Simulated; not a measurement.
Results of a calculation; reference values are marked as such.
All-electron atom: Pt IV in [Xe] 4f14 5d7 (the NIST ground configuration). Code: a radial shooting solver on a logarithmic mesh with Libxc functionals. Model: Dirac Kohn-Sham, LDA (Slater exchange, Perdew-Wang correlation), spin-unpolarised, spherical densities, finite nucleus; open shells fill j = l - 1/2 first; Fermi nuclear charge, rms radius 5.427 fm.

Radial electron density D(r) = 4 pi r^2 rho(r):

r (bohr)   D(r) (e/bohr)
0.0006416          5.069
0.0008696          8.090
0.001169           12.59
0.001584           19.47
0.002147           29.41
0.002887           42.65
0.003913           59.94
0.005303           79.63
0.00713            97.85
0.009662           110.3
0.0131             111.7
0.01761            104.2
0.02386            99.76
0.03208            112.6
0.04348            137.4
0.05892            142.1
0.07922            120.3
0.1074             117.0
0.1455             134.4
0.1956             106.9
0.2651             73.06
0.3593             85.37
0.4831             70.91
0.6547             35.26
0.8874             21.57
1.193              14.68
1.617              6.691
2.191              1.969
2.946             0.3502
3.993            0.02535
5.411          0.0005304

D(r) has 4 maxima, at r = 0.0116, 0.0527, 0.147, 0.383 bohr, and minima at 0.0227, 0.0945, 0.272 bohr, inside which lie 2.02, 11.07, 30.03 electrons.

Timing: the run behind this needed 0.16 s (wall time) on one thread of Arm Neoverse V2. The host was shared, so the time is rough.
